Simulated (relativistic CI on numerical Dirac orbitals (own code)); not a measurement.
# Fr⁷⁰⁺: computed level list

Calculated at this level of theory: Dirac-Coulomb-Breit CI, KLI orbitals optimised for each configuration, model QED (radiative potential, 1s self-energy scaled to tabulated hydrogen-like ionisation energies), unscaled Slater integrals (own radial code, finite nucleus).

CI space (outside the closed core [Ne]): 3s2.3p5, 3s2.3p4.3d, 3s.3p6, 3s.3p5.3d, 3s.3p4.3d2, 3p6.3d, 3s2.3p3.3d.4p, 3s2.3p4.4s, 3s.3p4.3d.4s, 3p6.4s, 3s2.3p4.4p, 3p6.4p, 3s2.3p4.4d, 3s2.3p4.4f, 3s.3p5.4s, 3p5.3d.4p, 3s.3p5.4p, 3s.3p5.4d, 3s.3p5.4f, 3s2.3p4.5s, 3s2.3p4.5p, 3s2.3p3.4s.4p, 3s2.3p4.5d, 3s2.3p4.5f, 3s2.3p4.5g, 3s.3p4.4s2, 3s.3p5.5s, 3s.3p5.5p, 3s2.3p3.3d2, 3s2.3p2.3d3, 3s.3p3.3d3, 3s2.3p2.3d2.4s, 3s2.3p2.3d2.4p, 3s2.3p2.3d2.4d, 3p5.3d2, 3p4.3d3, 3p4.3d2.4s, 3p4.3d2.4p, 3p4.3d2.4d, 3s2.3p3.3d.4s, 3s.3p3.3d2.4s, 3s2.3p2.3d.4s2, 3s2.3p2.3d.4s.4p, 3s2.3p2.3d.4s.4d, 3p5.3d.4s, 3p4.3d.4s2, 3p4.3d.4s.4p, 3p4.3d.4s.4d, 3s2.3p3.4s2, 3s.3p3.3d.4s2, 3s2.3p2.4s2.4p, 3s2.3p2.4s2.4d, 3s2.3p3.4p2, 3s2.3p2.3d.4p2, 3s.3p3.3d.4p2, 3s2.3p2.4s.4p2, 3s2.3p2.4p3, 3s2.3p2.4p2.4d. Double excitations out of closed p, d and f shells are left out; levels of such configurations are missing from the list, as are those of other unlisted configurations, and high levels can miss mixing partners. These lack a partner that the ground configuration has and come out too high: 3s2.3p4.4f, 3s.3p5.4p, 3s.3p5.4d, 3s.3p5.4f, 3s2.3p4.5s.

The lowest level is 3s2.3p5 2P°_3/2, with 99 % of that term; Hund's rules for 3s2.3p5 give 2P° with J = 3/2, in agreement.

| No. | Configuration | Term | J | E (10³ cm⁻¹) | % | Landé g |
| --- | --- | --- | --- | --- | --- | --- |
| 1 | 3s2.3p5 | 2P° | 3/2 | 0.0 | 99 | 1.315 |
| 2 | 3p4(1D).3d | 2D | 3/2 | 2349.6 | 34 | 1.163 |
| 3 | 3p4(3P).3d | 4D | 5/2 | 2417.8 | 34 | 1.148 |
| 4 | 3p4(3P).3d | 4P | 1/2 | 2425.4 | 52 | 1.765 |
| 5 | 3p4(3P).3d | 2F | 7/2 | 2439.5 | 37 | 1.091 |
| 6 | 3p4(1S).3d | 2D | 3/2 | 2642.2 | 64 | 0.825 |
| 7 | 3p4(1D).3d | 2F | 7/2 | 3716.1 | 48 | 1.239 |
| 8 | 3p4(3P).3d | 4F | 9/2 | 3733.0 | 67 | 1.243 |
| 9 | 3p4(3P).3d | 2P | 1/2 | 3821.4 | 62 | 1.104 |
| 10 | 3p4(1S).3d | 2D | 5/2 | 4028.0 | 56 | 1.198 |
| 11 | 3p4(3P).3d | 2P | 3/2 | 4095.5 | 43 | 1.195 |
| 12 | 3p4(3P).3d | 2D | 5/2 | 4135.4 | 61 | 1.186 |
| 13 | 3p3(2P°).3d2(3F) | 4F° | 3/2 | 4847.9 | 28 | 0.883 |
| 14 | 3s2.3p3.3d2 | 2F° | 5/2 | 4914.9 | 23 | 0.971 |
| 15 | 3p3(2P°).3d2(3F) | 4D° | 1/2 | 4920.2 | 48 | 0.205 |
| 16 | 3p3(2P°).3d2(3F) | 2G° | 7/2 | 4926.1 | 26 | 1.024 |
| 17 | 3p3(2P°).3d2(1S) | 2P° | 3/2 | 5179.1 | 22 | 1.348 |
| 18 | 3p3(2P°).3d2(3F) | 4G° | 9/2 | 6184.4 | 33 | 1.165 |
| 19 | 3s2.3p5 | 2P° | 1/2 | 6201.6 | 99 | 0.639 |
| 20 | 3s2.3p3.3d2 | 2F° | 7/2 | 6232.8 | 22 | 1.196 |
| 21 | 3p3(2P°).3d2(3F) | 4D° | 3/2 | 6341.3 | 34 | 1.092 |
| 22 | 3p3(2D°).3d2(3P) | 4P° | 1/2 | 6345.0 | 42 | 1.636 |
| 23 | 3p3(2P°).3d2(3F) | 2F° | 5/2 | 6348.1 | 25 | 1.100 |
| 24 | 3p3(2P°).3d2(3P) | 4D° | 5/2 | 6354.1 | 27 | 1.389 |
| 25 | 3p3(2P°).3d2(1G) | 2H° | 11/2 | 6362.1 | 40 | 1.132 |
| 26 | 3s2.3p3.3d2 | 2F° | 7/2 | 6409.9 | 30 | 1.101 |
| 27 | 3p3(2P°).3d2(3F) | 2G° | 7/2 | 6530.7 | 23 | 1.109 |
| 28 | 3p3(2P°).3d2(3P) | 2D° | 5/2 | 6536.0 | 27 | 1.177 |
| 29 | 3p3(2P°).3d2(3P) | 2P° | 3/2 | 6571.7 | 24 | 1.274 |
| 30 | 3p3(2P°).3d2(1G) | 2G° | 9/2 | 6598.1 | 39 | 1.069 |
| 31 | 3p3(2D°).3d2(3P) | 4F° | 3/2 | 6659.9 | 25 | 1.076 |
| 32 | 3p3(2P°).3d2(1G) | 2F° | 5/2 | 6725.3 | 46 | 0.934 |
| 33 | 3p3(2P°).3d2(3P) | 2P° | 1/2 | 6751.6 | 47 | 0.669 |
| 34 | 3p2(3P).3d3(2D) | 4F | 3/2 | 7508.5 | 33 | 0.738 |
| 35 | 3p3(2P°).3d2(3F) | 4G° | 11/2 | 7672.1 | 42 | 1.204 |
| 36 | 3p3(2P°).3d2(1D) | 2D° | 5/2 | 7752.4 | 29 | 1.210 |
| 37 | 3p3(2P°).3d2(1D) | 2F° | 7/2 | 7787.0 | 30 | 1.225 |
| 38 | 3p3(2P°).3d2(3F) | 4F° | 9/2 | 7817.4 | 41 | 1.206 |
| 39 | 3p3(2P°).3d2(1D) | 2P° | 1/2 | 7947.1 | 48 | 0.950 |
| 40 | 3p3(2P°).3d2(3F) | 2F° | 7/2 | 8103.6 | 32 | 1.167 |
| 41 | 3p3(2P°).3d2(3F) | 2D° | 5/2 | 8133.6 | 29 | 1.153 |
| 42 | 3p3(2P°).3d2(1S) | 2P° | 3/2 | 8140.1 | 32 | 1.280 |
| 43 | 3s.3p6 | 2S | 1/2 | 8215.9 | 69 | 1.836 |
| 44 | 3p3(2P°).3d2(1S) | 2P° | 3/2 | 8267.9 | 31 | 1.252 |
| 45 | 3p4(3P).3d | 4D | 1/2 | 8441.2 | 76 | 0.319 |
| 46 | 3p4(3P).3d | 4F | 3/2 | 8540.3 | 35 | 0.901 |
| 47 | 3p4(3P).3d | 4F | 5/2 | 8609.2 | 51 | 0.972 |
| 48 | 3p4(1D).3d | 2G | 7/2 | 8618.5 | 59 | 0.989 |
| 49 | 3p2(1S).3d3(4F) | 4F | 5/2 | 8889.7 | 34 | 1.052 |
| 50 | 3p4(3P).3d | 2D | 5/2 | 8936.9 | 43 | 1.107 |
| 51 | 3p2(1S).3d3(4P) | 4P | 3/2 | 8953.8 | 19 | 1.146 |
| 52 | 3p4(1D).3d | 2P | 3/2 | 8972.6 | 37 | 1.196 |
| 53 | 3p2(1S).3d3(2H) | 2H | 9/2 | 8999.2 | 27 | 1.015 |
| 54 | 3p2(1S).3d3(2G) | 2G | 7/2 | 9007.1 | 25 | 1.021 |
| 55 | 3p2(1S).3d3(4P) | 4P | 1/2 | 9014.1 | 31 | 1.781 |
| 56 | 3p4(1D).3d | 2P | 1/2 | 9070.6 | 32 | 1.701 |
| 57 | 3p2(1S).3d3(2D) | 2D | 5/2 | 9288.1 | 24 | 1.197 |
| 58 | 3p4(3P).3d | 4D | 7/2 | 9839.2 | 46 | 1.292 |
| 59 | 3p4(3P).3d | 2P | 3/2 | 9936.5 | 49 | 1.290 |
| 60 | 3p4(1D).3d | 2G | 9/2 | 9965.6 | 67 | 1.164 |
| 61 | 3p4(3P).3d | 2F | 5/2 | 9976.0 | 46 | 1.117 |
| 62 | 3p4(1D).3d | 2D | 5/2 | 10042.6 | 52 | 1.260 |
| 63 | 3p4(1D).3d | 2F | 7/2 | 10122.4 | 74 | 1.136 |
| 64 | 3p4(3P).3d | 2D | 3/2 | 10356.7 | 63 | 0.890 |
| 65 | 3p2(1S).3d3(4F) | 4F | 7/2 | 10364.3 | 24 | 1.131 |
| 66 | 3s.3p5.3d | 4P° | 1/2 | 10390.4 | 77 | 2.358 |
| 67 | 3p2(1S).3d3(4F) | 4F | 9/2 | 10420.0 | 22 | 1.122 |
| 68 | 3p4(3P).3d | 2P | 1/2 | 10430.3 | 60 | 1.159 |
| 69 | 3p2(3P).3d3(2D) | 4F | 3/2 | 10481.1 | 22 | 1.084 |
| 70 | 3p2(1S).3d3(2P) | 2P | 1/2 | 10512.3 | 27 | 1.550 |

Energies count from the lowest computed level; ° marks odd parity. Percentages are summed over parent terms; the parents shown are those of the largest component, closed shells are left out there.

The mean weight of the leading LS term, summed over parents, in these 70 levels is 42 %, and that of the leading jj configuration (from the same eigenvectors) 98 %, so jj coupling describes them better and the LS labels are nominal.

At this charge energies of transitions that change n are usually good to better than 1 %, and those within a shell (Δn = 0) to a few per cent.

LS names give the leading component of a level, which can be under half, so a name can repeat, a term be missing and a line seem to break the LS rules.

Run time: the run behind this took 11 s of wall time on one thread of AMD EPYC 7B13 (Zen 3). The host was shared with other jobs.
